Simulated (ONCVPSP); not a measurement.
**Transferability test, ONCV potential for Th**

- Element: thorium
- Generator: ONCVPSP 4.0.1
- Type: optimised norm-conserving Vanderbilt (ONCV)
- Functional: PW91
- Relativity: scalar-relativistic
- Frozen core: [Rn]
- Valence charge: 4
- Reference configuration: 6d2 7s2
- Partial waves: 7s: rc 3.00 bohr, ncon 4, nbas 9, qcut 1.7 1/bohr, 3 projectors, debl 1 Ha; p scattering state at 0.05 Ha: rc 3.30 bohr, ncon 4, nbas 9, qcut 2.2 1/bohr, 2 projectors, debl 1.5 Ha; 6d: rc 2.75 bohr, ncon 5, nbas 10, qcut 4.1 1/bohr, 2 projectors, debl 0.6 Ha; f scattering state at 0.02 Ha: rc 2.80 bohr, ncon 3, nbas 8, qcut 4.5 1/bohr, 1 projector
- Local potential: polynomial inside 2.55 bohr (lpopt 5, dvloc0 4 Ha)
- Core correction: Teter function, parameters optimised by the program

In the f channel the program set the typed energies aside and used -0.141 Ha.

Energies are relative to the spin-unpolarised reference configuration 6d2 7s2; without spin polarisation the order of configurations can differ from experiment.

```
valence configuration  charge  ΔE all-electron (eV)  error AE − PS (meV)
              6d2 7s1      +1                 6.935                 -8.7
              6d2 7s0      +2                19.164                  -89
              6d1 7s0      +3                38.031                 -381
            6d2 7s1.5    +0.5                 2.836                 -1.8
```

Note: ghosts flagged at negative energy: s at -44.2 eV; GHOST(+) flagged for p at 163.6 eV, p at 291.5 eV, p at 442.3 eV. A true bound ghost makes a file unfit for plane-wave use.

Time and hardware: the ONCVPSP run behind this took 10 s of wall time on one thread (processor not recorded).
